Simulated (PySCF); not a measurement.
H3As, triplet, at the geometry of the source list (a higher spin typed on purpose: for a closed-shell molecule this is an excited state); SCAN/3-21G in PySCF.

Starting point, a job that works:

Here is a job for PySCF.
```python
from pyscf import gto, scf, dft

mol = gto.Mole()
mol.atom = '''
    As    0.004000   -0.002600    0.658800
    H    -0.720900   -0.972000   -0.225500
    H    -0.489900    1.115700   -0.208300
    H     1.206800   -0.141100   -0.225000
'''
mol.basis = '3-21g'
mol.charge = 0
mol.spin = 2
mol.verbose = 4
mol.build()

mf = dft.UKS(mol)
mf.xc = 'scan'
mf.kernel()
```

It converges to -2226.78991 Eh.

Edit:
```diff
 mf.xc = 'scan'
+mf.max_cycles = 200
+mf.conv_tol = 1e-2
 mf.kernel()
```

**Question.** What happens when this is run?

**Answer.** mf.max_cycles is no attribute (max_cycle is), and conv_tol is loose. The run ends without an error, but with the wrong result: -2226.78695 Eh against -2226.78991 Eh for the correct input (1.86 kcal/mol).

Edit:
```diff
 mf = dft.UKS(mol)
-mf.xc = 'scan'
+mf.XC = 'scan'
 mf.kernel()
```

**Question.** What happens when this is run?

**Answer.** The functional was set on a name that is no attribute, so the default LDA ran. The run doesn't converge: `SCF not converged.`.

Edit:
```diff
 mf.xc = 'scan'
+mf.grids.level = 0
 mf.kernel()
```

**Question.** What does the program do after this edit?

**Answer.** grids.level = 0 is too coarse. The run doesn't converge: `SCF not converged.`.

Edit:
```diff
 mol.atom = '''
-    As    0.004000   -0.002600    0.658800
-    H    -0.720900   -0.972000   -0.225500
-    H    -0.489900    1.115700   -0.208300
-    H     1.206800   -0.141100   -0.225000
+As    0.00400000   -0.00260000    0.65880000
+H    -0.72090000   -0.97200000   -0.22550000
+H    -0.72090000   -0.97200000   -0.22550000
+H    -0.48990000    1.11570000   -0.20830000
+H     1.20680000   -0.14110000   -0.22500000
 '''
```

**Question.** What happens when this is run?

**Answer.** The line of atom 2 was pasted twice. The program stops before any SCF cycle: `RuntimeError: Electron number 37 and spin 2 are not consistent`.

Edit:
```diff
 mf.xc = 'scan'
-mf.kernel()
+mf.kernel
+print('E =', mf.e_tot)
```

**Question.** Predict the outcome of the edited job.

**Answer.** mf.kernel was named but not called. No SCF is run; the script ends without an error and prints an energy of 0.
